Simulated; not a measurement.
A nudged elastic band was laid between two geometries of CH4BFO (8 atoms, charge 0, multiplicity 1).

Theory: RKS r2SCANh-D4/def2-SVP.

```json
{
 "movable images": "5",
 "climbing image": "yes",
 "spring": "5.0 eV/Å²",
 "optimiser": "quadratic models (default)",
 "start path": "through a guess of the saddle point",
 "force threshold": "0.05 eV/Å",
 "iteration limit": "60",
 "end points": "relaxed"
}
```

Image 0:

```xyz
8
Properties=species:S:1:pos:R:3
O -1.242 0.750 -0.168
C 0.115 0.431 -0.014
B 0.367 -1.108 0.076
F -0.632 -1.964 0.004
H -1.327 1.706 -0.218
H 0.574 0.877 0.898
H 0.755 0.804 -0.846
H 1.484 -1.554 0.213
```

Image 6:

```xyz
8
Properties=species:S:1:pos:R:3
O -0.974 1.172 -0.327
C 0.271 0.579 -0.054
B 0.295 -0.976 0.055
F -0.863 -1.627 0.028
H -1.661 0.569 -0.023
H 0.727 0.966 0.888
H 0.996 0.886 -0.831
H 1.301 -1.626 0.209
```

(1) What changes between the two ends?

(2) What energy profile does the band end with?

(3) What is the geometry of the highest image?

(4) What are the harmonic wavenumbers there?

Results:

(1) No bond is made or broken. The dihedral H5–O1–C2–H6 goes from 59 to -98°.

(2) It converged. The highest image is number 2 of 0 to 6, 0.076 eV above the first end and 0.112 eV above the last; the last end lies 0.036 eV below the first. A vibrational analysis at the climbing image gives one clearly imaginary mode, 351i cm⁻¹: a first-order saddle point.

```
image  path coordinate (Å)  energy (eV)  dihedral H5–O1–C2–H6 (°)
    0                 0.00        0.000                        59
    1                 0.36        0.036                        30
    2                 0.72        0.076                        -6
    3                 1.01        0.050                       -34
    4                 1.31        0.004                       -58
    5                 1.60       -0.026                       -77
    6                 1.89       -0.036                       -98
```

(3) 
```xyz
8
Properties=species:S:1:pos:R:3:forces:R:3
O -1.132 0.866 -0.483 -0.01 0.00 -0.01
C 0.172 0.459 -0.122 0.01 -0.01 0.00
B 0.346 -1.082 0.086 0.00 0.00 0.03
F -0.695 -1.892 0.049 0.01 0.01 -0.01
H -1.481 1.436 0.205 0.00 0.00 0.01
H 0.545 0.950 0.800 0.00 0.00 0.00
H 0.905 0.781 -0.891 0.00 0.00 0.00
H 1.432 -1.575 0.301 -0.01 0.00 -0.01
```

(4) 351i, 145, 202, 527, 641, 821, 989, 1114, 1129, 1165, 1325, 1362, 1408, 1454, 2610, 2981, 3023, 3929 cm⁻¹.

Run time: 51 s on 1 thread of AMD EPYC 9R45 96-Core Processor (Zen 5), on a shared host, peak memory 0.18 GiB.
